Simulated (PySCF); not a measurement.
NMR problem set

[PySCF: σ from GIAO-PBE0/pcSseg-1; structure optimised with GFN2-xTB; in vacuum; single conformer; one averaged value for each set of equivalent atoms; non-relativistic Hamiltonian]

Referencing at the same level of theory: 1H (σref 31.72), 13C (σref 186.93) against TMS. Where no couplings were computed, multiplicities follow the n + 1 count of equivalent neighbours, and m marks all less simple cases (inequivalent or close neighbours, rings, F or P nearby). Shifts are as computed. Against solution values, carbons near 30 ppm lie about +3 ppm off and those near 130 ppm about +5 ppm. Of 1211 compounds with measured shifts, 218 miss one by over three times the rms of a fit or turn the order of signals round; such compounds aren't used in these exercises.

Task: C5H8O4. 1H NMR (400 MHz, computed): δ 4.56 (q, 2H), 4.04 (s, 3H), 1.34 (t, 3H). 13C{1H} NMR (computed): δ 164.7 (C), 163.6 (C), 64.9 (CH2), 54.9 (CH3), 16.1 (CH3). Give a structure.

Result: `CCOC(=O)C(=O)OC`. The formula gives 2 degrees of unsaturation (no ring in the answer). 5 carbon signals for 5 carbons: no two carbons are equivalent. Carbon types of the structure: 2 × C, 1 × CH2, 2 × CH3, which accounts for all hydrogens. δC 164.7, 163.6: ester carbonyl carbon; it is a carbonyl in resonance with an O or N lone pair, the region of acids, esters and amides. δC 64.9: sp3 CH2 bonded to O; deshielded by the electronegative neighbour. δC 54.9: methyl carbon bonded to O; deshielded by the electronegative neighbour. δC 16.1: methyl carbon; saturated and bonded to C and H only.

The data come from this structure; uniqueness wasn't tested.

Task: C5H8O4. 1H NMR (300 MHz, computed): δ 6.13 (m, 1H), 4.98 (m, 2H), 4.98 (m, 2H), 4.07 (s, 3H). 13C{1H} NMR (computed): δ 161.9 (C), 80.7 (CH2), 71.6 (CH), 55.8 (CH3). What is it?

Result: `COC(=O)OC1COC1`. The formula gives 2 degrees of unsaturation (1 ring in the answer). 4 carbon signals for 5 carbons: some carbons are equivalent by symmetry or fast rotation. Carbon types of the structure: 1 × C, 1 × CH, 2 × CH2, 1 × CH3, which accounts for all hydrogens. δC 161.9: carbonate carbon; it is a carbonyl in resonance with an O or N lone pair, the region of acids, esters and amides. δC 80.7: sp3 CH2 bonded to O; the inductive effect lowers its shielding. δC 71.6: sp3 CH bonded to O; the inductive effect lowers its shielding. δH 6.13: hydrogen on an sp3 CH bonded to O; its carbon carries O, hence the downfield position.

The shifts were computed for this structure.

Of two timed runs behind this (PBE0/pcSseg-1 NMR shielding; inputs of 17 atoms), the shorter needed 93 s of wall time and the longer 2 min, on one thread of Intel Xeon at 2.5 GHz (where recorded). Some hosts were shared, so the times are rough.
